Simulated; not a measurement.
Program: an electronic-structure code.

The input (input.yaml):

```yaml
crystal:
  periodic: [false, false, false]
  atoms:
    - { symbol: W, position_ang: [0.064909, -0.058903, -0.204006] }
    - { symbol: H, position_ang: [0.752842, -0.776357, 1.199367] }
    - { symbol: F, position_ang: [1.944902, 0.069494, -0.477797] }
    - { symbol: O, position_ang: [-0.334128, 1.675193, -0.889413] }
    - { symbol: H, position_ang: [-0.27928, 2.433713, -0.273003] }
    - { symbol: F, position_ang: [-1.265993, 0.390423, 1.098569] }
    - { symbol: F, position_ang: [-0.912247, -1.678457, -0.117535] }
    - { symbol: F, position_ang: [0.128401, -0.648359, -1.999676] }
    - { symbol: O, position_ang: [1.01162, 1.591866, 1.38024] }
    - { symbol: H, position_ang: [1.971758, 1.398819, 1.390314] }
    - { symbol: H, position_ang: [0.689414, 1.34587, 2.27134] }
basis:
  gaussian: { orbitals: def2-SVP }
hamiltonian:
  xc: revpbe
neb:
  order_check: false
  images: 2
  f_tol: 0.05
  max_iterations: 8
  climbing: false
  final_atoms:
    - { symbol: W, position_ang: [0.60166438, 0.29184038, -0.50943405] }
    - { symbol: H, position_ang: [-1.19049105, 0.22296217, 3.69958582] }
    - { symbol: F, position_ang: [1.75053441, 0.24943854, -2.01433806] }
    - { symbol: O, position_ang: [0.01198033, 2.06001062, -0.8473883] }
    - { symbol: H, position_ang: [-0.76757675, 2.34976224, -1.35812727] }
    - { symbol: F, position_ang: [-0.49982973, 0.15826252, 1.01554675] }
    - { symbol: F, position_ang: [0.90270288, -1.56089051, -0.30609842] }
    - { symbol: F, position_ang: [-0.78505043, -0.22264076, -1.69407076] }
    - { symbol: O, position_ang: [2.07643242, 0.84919449, 0.49752884] }
    - { symbol: H, position_ang: [3.02365718, 1.06664749, 0.44829607] }
    - { symbol: H, position_ang: [-1.35182563, 0.27871482, 4.44689938] }
  initial_path:
    images:
      - { positions_ang: [[0.064909, -0.058903, -0.204006], [0.752842, -0.776357, 1.199367], [1.944902, 0.069494, -0.477797], [-0.334128, 1.675193, -0.889413], [-0.27928, 2.433713, -0.273003], [-1.265993, 0.390423, 1.098569], [-0.912247, -1.678457, -0.117535], [0.128401, -0.648359, -1.999676], [1.01162, 1.591866, 1.38024], [1.971758, 1.398819, 1.390314], [0.689414, 1.34587, 2.27134]] }
      - { positions_ang: [[0.00246901, -0.0170872, -0.04914964], [0.34742866, -0.26126165, 1.79377778], [1.85808757, 0.01606187, -0.24380332], [-0.12006496, 1.85422998, -0.27377573], [-0.5609937, 2.33682647, -0.50385432], [-1.67011922, 0.14233806, 0.48843205], [-0.33324191, -1.79022594, -0.02399059], [-0.07972448, -0.20908327, -1.87669295], [1.34369774, 1.54607174, 0.8689067], [2.17625596, 1.17463645, 1.18275763], [0.80840334, 0.95079549, 2.0157924]] }
      - { positions_ang: [[0.18138747, 0.09982726, -0.15095898], [-0.30034902, 0.07184474, 2.62718405], [1.79329837, 0.07604339, -0.75598367], [-0.00469552, 1.98250252, -0.2597675], [-0.72375929, 2.30884288, -0.86556241], [-1.41473146, 0.06495124, 0.46075796], [0.27174139, -1.75103711, -0.08684506], [-0.38420829, -0.06717719, -1.77482454], [1.69863521, 1.29851457, 0.57466965], [2.52688902, 1.06391261, 0.86875165], [0.12799013, 0.5950771, 2.74097886]] }
      - { positions_ang: [[0.60166438, 0.29184038, -0.50943405], [-1.19049105, 0.22296217, 3.69958582], [1.75053441, 0.24943854, -2.01433806], [0.01198033, 2.06001062, -0.8473883], [-0.76757675, 2.34976224, -1.35812727], [-0.49982973, 0.15826252, 1.01554675], [0.90270288, -1.56089051, -0.30609842], [-0.78505043, -0.22264076, -1.69407076], [2.07643242, 0.84919449, 0.49752884], [3.02365718, 1.06664749, 0.44829607], [-1.35182563, 0.27871482, 4.44689938]] }
  n_images: 5
```

Launched with:

```bash
$ dft run input.yaml --threads 4 --pin off --max-ram 5120MiB --backend cpu --events-out ev --progress --plain --runs-dir out
```

**Question.** What happens when this is run?

**Answer.** The input was rejected before any iteration.

```
Error: YAML parse error: error: line 43 column 3: unknown field `n_images`, expected one of images, spring, climbing, order_check, relax_end_points, f_tol, exx_force_gate, max_iterations, max_displacement, density_extrapolation, optimiser, initial_path, freeze_fraction, magnetization_jump, magnetization_bend, levels_near_fermi, parallel_images, constraints, final_atoms
  --> <input>:43:3
   |
41 |       - { positions_ang: [[0.18138747, 0.09982726, -0.15095898], [-…
42 |       - { positions_ang: [[0.60166438, 0.29184038, -0.50943405], [-…
43 |   n_images: 5
   |   ^ unknown field `n_images`, expected one of images, spring, climbing, order_check, relax_end_points, f_tol, exx_force_gate, max_iterations, max_displacement, density_extrapolation, optimiser, initial_path, freeze_fraction, magnetization_jump, magnetization_bend, levels_near_fermi, parallel_images, constraints, final_atoms
```

Timing: the revPBE/def2-SVP path search behind this (11 atoms in its input) lasted 0.02 s of wall time on 4 threads of AMD EPYC 9R45 (Zen 5). The host was shared, so the time is rough. The program was a development build.
